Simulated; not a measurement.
Values are calculated unless marked as measured or tabulated.
Q: These are the eigenvalues of the occupied orbitals of an atom or ion with whole-number occupations (eV). Level of theory: Dirac Kohn-Sham, BP86, spin-unpolarised, spherical densities, point nucleus (a radial shooting solver on a logarithmic mesh with Libxc functionals).

| orbital | eigenvalue |
|---|---|
| 1s1/2 | -170246.9 |
| 2s1/2 | -33886.05 |
| 2p1/2 | -32786.63 |
| 2p3/2 | -24363.45 |
| 3s1/2 | -8996.712 |
| 3p1/2 | -8506.442 |
| 3p3/2 | -6490.249 |
| 3d3/2 | -5781.146 |
| 3d5/2 | -5418.932 |
| 4s1/2 | -2541.787 |
| 4p1/2 | -2313.504 |
| 4p3/2 | -1749.885 |
| 4d3/2 | -1409.979 |
| 4d5/2 | -1315.141 |
| 4f5/2 | -867.8898 |
| 4f7/2 | -840.5545 |
| 5s1/2 | -671.1022 |
| 5p1/2 | -573.6684 |
| 5p3/2 | -418.7028 |
| 5d3/2 | -281.1940 |
| 5d5/2 | -258.8415 |
| 6s1/2 | -160.0066 |
| 6p1/2 | -127.5663 |
| 5f5/2 | -101.0059 |
| 6p3/2 | -97.7792 |
| 5f7/2 | -96.8465 |
| 6d3/2 | -60.4613 |
| 6d5/2 | -57.6077 |
| 7p1/2 | -45.5613 |
| 7p3/2 | -39.1411 |

Which element is it, and in what charge state? The configuration may be excited. Open shells, if any, are shared by 2j + 1.

A: Z = 107, bohrium, charge +5: Bh5+ in [Hg] 5f14 6p5 6d2 7p1. The list shows which subshells hold electrons but not how many an open one holds; the 1s level, -6256.5 hartree, gives Z - s = 111.9 by -(Z - s)^2/2, which with screening and relativity narrows Z to a few neighbours, and the depths of the outer levels then fix element, charge and occupations together.

The calculation behind this took 0.25 s on one thread (processor not recorded).
